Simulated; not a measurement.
Reactions of C3H9ClSi (`C[SiH2]CCCl`).

Computed with an electronic-structure code on PBE0-D4/def2-TZVP structures; ΔE is electronic, products minus reactants. CBS: MP2 limit from def2 TZ/QZ plus the TZ coupled-cluster correction, frozen cores. This one scheme is used for every species, atoms too. Open shells (•) are unrestricted, without spin–orbit coupling. Spin–orbit coupling would lower the free atoms: a little for C, Cl, Si. One conformer a species, not always the lowest.

```csv
reaction,CCSD/CBS(def2) (kJ/mol)
`C[SiH2]CCCl` + `BSC=C` → `BS[SiH2]C` + `C=CCCCl`,-65
`C[SiH2]CCCl` + BH₃ → `BCC[SiH2]C` + HCl,-58
`C[SiH2]CCCl` → `CCCCl` + `[SiH2]`,263
`C[SiH2]CCCl` → `CC(C)[SiH2]Cl`,-115
`C[SiH2]CCCl` → 3 C• + Cl• + 9 H• + Si•,4985
`C[SiH2]CCCl` + `BS` → `BS[SiH2]C` + `CCCl`,-62
`C[SiH2]CCCl` + `CCl` → `ClCCCCl` + `C[SiH3]`,26
`C[SiH2]CCCl` + CH₄ → `CC[SiH2]C` + `CCl`,18
`C[SiH2]CCCl` + `CSS` → `C[SiH2]SSC` + `CCCl`,-73
`C[SiH2]CCCl` + HCl → `ClCCCl` + `C[SiH3]`,55
```

Give the CCSD(T)/CBS values in the same order. (An estimate is asked.)

The calculation gave: -62, -58, 269, -114, 5043, -62, 26, 20, -74, 55 kJ/mol.

Largest T1 diagnostic: 0.015, for `BS`.

Wall times of runs on species here: PBE0-D4/def2-TZVP vibrational analysis (17 runs), 0.9 s to 3.6 min each. They ran on 2 to 4 threads of various AMD EPYC, Arm Neoverse and Intel Xeon processors (where recorded), plus one NVIDIA H100 GPU for one of the runs. Some shared hosts and GPUs; development build.
